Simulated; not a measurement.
Consider the formal hydrolysis of the Si–C bond: `BC[SiH2]CC` + H₂O → `CC[SiH2]O` + `BC`.

Calculated with an electronic-structure code (gas phase, PBE0-D4/def2-TZVP geometries, no zero-point term in ΔE). CCSD(T)/CBS is the MP2 limit (def2-TZVPP, def2-QZVPP) plus CCSD(T) − MP2 in def2-TZVPP, frozen cores. This one scheme is used for every species. DFT in def2-TZVPP. B3LYP here is the variant with VWN-RPA as its local correlation; programs differ in this. Each species was taken in one conformer, which may not be the lowest.

CCSD(T)/CBS gives -70.1 kJ/mol.

Problem. Another level gave -76.5 kJ/mol. Which?
A. B2PLYP/def2-TZVPP
B. PBE-D4/def2-TZVPP
C. B3LYP/def2-TZVPP
D. B3LYP-D4/def2-TZVPP

Solution. D. B3LYP-D4 -76.5, PBE-D4 -62.3, B3LYP -87.1, B2PLYP -82.9 kJ/mol.

Largest T1 diagnostic among the species: 0.010.

In def2-TZVPP, CCSD(T) changes the Hartree–Fock value by +30.7 kJ/mol (the triples alone add +4.4 kJ/mol) and MP2 changes it by +31.5 kJ/mol. The D4 term adds +10.6 kJ/mol with B3LYP and +6.2 kJ/mol with PBE0; it sums over pairs of atoms, weighted by their polarisabilities, and B3LYP, whose exchange is more repulsive, gets the larger term.

CCSD(T)/CBS has its own doubt, a few kJ/mol and more with outer-core shells, so smaller differences from it don't rank the levels.

Wall times of runs on species here (3 to 16 atoms): PBE0-D4/def2-TZVPP single point (4 runs), 0.2 to 4.9 s each; PBE0-D4/def2-TZVP vibrational analysis (3 runs), 0.8 to 65 s each. They ran on 2 to 4 threads of Arm Neoverse V1 or Intel Xeon Platinum 8581C (where recorded). Some hosts were shared, so the times are rough. The program was a development build.
